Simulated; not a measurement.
Problem. All-electron atom: Ac4+ in [Xe] 4f14 5d9 6s2 6p5 6d1 (not the ground configuration). Method: Dirac Kohn-Sham, XLYP, spin-unpolarised, spherical densities, point nucleus; open shells fill j = l - 1/2 first; computed with a radial shooting solver on a logarithmic mesh with Libxc functionals. Some entries of the table are withheld. Estimate them.

orbital  occ.  eigenvalue (eV)  <r^2> (bohr^2)
1s1/2       2        -106952.5       0.0002867
2s1/2       2        -19760.31        0.004249
2p1/2       2        -19031.26        0.002950
2p3/2       4        -15778.69        0.004120
3s1/2       2        -4960.501             (1)
3p1/2       2        -4630.469         0.02479
3p3/2       4        -3887.704         0.03097
3d3/2       4        -3360.437             (2)
3d5/2       6        -3207.285             (3)
4s1/2       2        -1266.104          0.1286
4p1/2       2        -1119.171             (4)
4p3/2       4        -928.8228             (5)
4d3/2       4        -693.4269             (6)
4d5/2       6        -658.1548             (7)
4f5/2       6        -349.6547          0.1662
4f7/2       8        -340.7642          0.1710
5s1/2       2        -305.7559          0.5672
5p1/2       2        -250.2922             (8)
5p3/2       4        -207.0244             (9)
5d3/2       4        -125.8761          0.9846
5d5/2       5        -119.4803           1.044
6s1/2       2         -78.0281           2.633
6p1/2       2         -61.4466           3.211
6p3/2       3         -53.2921           3.937
5f5/2       0         -37.6004           2.514
5f7/2       0         -36.8999           2.600
6d3/2       1         -32.7072           6.610
6d5/2       0         -31.8058           6.967
7s1/2       0         -29.8161           11.29
7p1/2       0         -24.8755           14.05
7p3/2       0         -22.8619           16.25
7d3/2       0         -16.0682           25.40

Solution. 
(1) 3s1/2 <r^2> (bohr^2): 0.02748
(2) 3d3/2 <r^2> (bohr^2): 0.02334
(3) 3d5/2 <r^2> (bohr^2): 0.02499
(4) 4p1/2 <r^2> (bohr^2): 0.1290
(5) 4p3/2 <r^2> (bohr^2): 0.1575
(6) 4d3/2 <r^2> (bohr^2): 0.1586
(7) 4d5/2 <r^2> (bohr^2): 0.1679
(8) 5p1/2 <r^2> (bohr^2): 0.6224
(9) 5p3/2 <r^2> (bohr^2): 0.7596

The run behind this needed 0.32 s of wall time on one thread of Arm Neoverse N1. The host was shared, so the time is rough.
